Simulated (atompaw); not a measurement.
O: PAW (atompaw) pseudisation with PBEsol, scalar-relativistic reference atom.

atompaw 4.2.0.5 was run on this input:

```
O 8
GGA-PBESOL scalarrelativistic loggrid 1500 logderivrange -4 5 226
2 2 0 0 0 0
2 1 4
0 0 0
c
v
v
1
1.25 1.10 1.10 1.15
y
0.1
n
y
0.7
n
custom rrkj gramschmidtortho gaussian
2 0 troulliermartins
0.70
1.25
1.25
1.25
PWSCFOUT
UPFDX 0.0125d0 UPFXMIN -7.d0 UPFZMESH 8.d0
END
```

Command:

```bash
atompaw < O.input > O.log
```

Output (summary file):

```
Completed calculations for O (AE)

 Exchange-correlation type: GGA, Perdew-Burke-Ernzerhof modified (PBEsol)

 Radial integration grid is logarithmic
 r0 =   9.4606701E-04 h =   7.5685361E-03   n =      1500 rmax =   8.0000000E+01

 Scalar relativistic calculation

 AEatom converged in  27 iterations
   nz     =   8.00
   delta  =       8.222372376415E-17

 All Electron Orbital energies:
  n  l      occupancy      energy
  1  0      2.0000000E+00 -3.7688118E+01
  2  0      2.0000000E+00 -1.7498997E+00
  2  1      4.0000000E+00 -6.5959283E-01

 Total energy
   Total                    :     -149.49770934213134

 ---
 Completed calculations for O (SC)

 Exchange-correlation type: GGA, Perdew-Burke-Ernzerhof modified (PBEsol)

 Radial integration grid is logarithmic
 r0 =   9.4606701E-04 h =   7.5685361E-03   n =      1500 rmax =   8.0000000E+01

 Scalar relativistic calculation

 SCatom converged in   1 iterations
   nz     =   8.00
   delta  =       2.052039689916E-17

 Valence Electron Orbital energies:
  n  l      occupancy      energy
   2  0      2.0000000E+00 -1.7498997E+00
   2  1      4.0000000E+00 -6.5959283E-01

 Total energy
   Total                    :     -149.49770934340512
   Valence                  :      -40.63524457508488

 PAW parameters:
       lmax =            1
         rc =    1.2537735582579268
        irc =          951
   rc_shape =    1.1022892141817053
    rc_vloc =    1.1022892141817053
    rc_core =    1.1535434207955506
   Vloc: Norm-conserving Troullier-Martins with l= 2;e=   0.0000E+00
   Projector type: RRKJ pseudization + Gram-Schmidt ortho.
   Gaussian compensation charge shape with gausstol =   1.0000E-04

 Number of basis functions     4
 No.   n  nodes  l      Energy         Cp coeff         Occ
  1    2    1    0   -0.1749900E+01  0.1000000E+01  0.2000000E+01
  2  999    2    0    0.1000000E+00 -0.1484885E+00  0.0000000E+00
  3    2    0    1   -0.6595928E+00  0.1000000E+01  0.4000000E+01
  4  999    1    1    0.7000000E+00  0.1843060E-01  0.0000000E+00

 Eigenvalues of overlap operator (in the basis of projectors):
    1        2.02911261E-01
    2        4.34561837E-01
    3        1.58004467E+00
    4        2.26694239E+01

 Orbital leakage outside PAW augmentation regions
   orb  is_core?  %out_of_sphere
   1 0    T           0.00
   2 0    F          34.73
   2 1    F          41.35

 Summary of PAW energies
   Total valence energy     :    -40.63566786274544
   Smooth energy            :     40.11071805635807
   One center               :    -80.74638591910350
   Smooth kinetic           :     16.20667931136019
   Vloc energy              :     -0.82552991293614
   Smooth exch-corr         :     -5.53751686564024
   One-center xc            :    -10.47976552879245
```

The run took about 3.2 s on one core of a shared server CPU.
